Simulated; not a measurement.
Br, configuration [Ar] 3d10 4s2 4p(up 2.5, down 2.5) (fractional occupations, a model configuration). All-electron calculation, non-relativistic Kohn-Sham, r2SCAN, spin-polarised, spherical densities, point nucleus; meta-GGA in the generalised Kohn-Sham scheme. Program: a radial shooting solver on a logarithmic mesh with Libxc functionals.

Radial electron density D(r) = 4 pi r^2 rho(r):

```
   r/bohr * D(r) (the largest magnitude, 50.3, reaches the edge; | marks zero)
 0.006354 |          *
  0.00834 |               *
  0.01086 |                     *
  0.01425 |                              *
  0.01871 |                                      *
  0.02456 |                                            *
  0.03198 |                                              *
  0.04198 |                                           *
   0.0551 |                                       *
  0.07232 |                                      *
  0.09492 |                                              *
   0.1236 |                                                      *
   0.1622 |                                                    *
    0.213 |                                       *
   0.2795 |                              *
    0.364 |                                  *
   0.4777 |                                     *
   0.6271 |                           *
   0.8231 |             *
     1.08 |      *
    1.407 |    *
    1.847 |   *
    2.424 |  *
    3.181 |*
    4.143 *
    5.438 *
    7.137 *
```

D(r) has 3 maxima, at r = 0.0310, 0.136, 0.455 bohr, and minima at 0.0636, 0.289 bohr, inside which lie 2.08, 11.05 electrons.

The calculation behind this took 0.14 s (wall time) on one thread (processor not recorded).
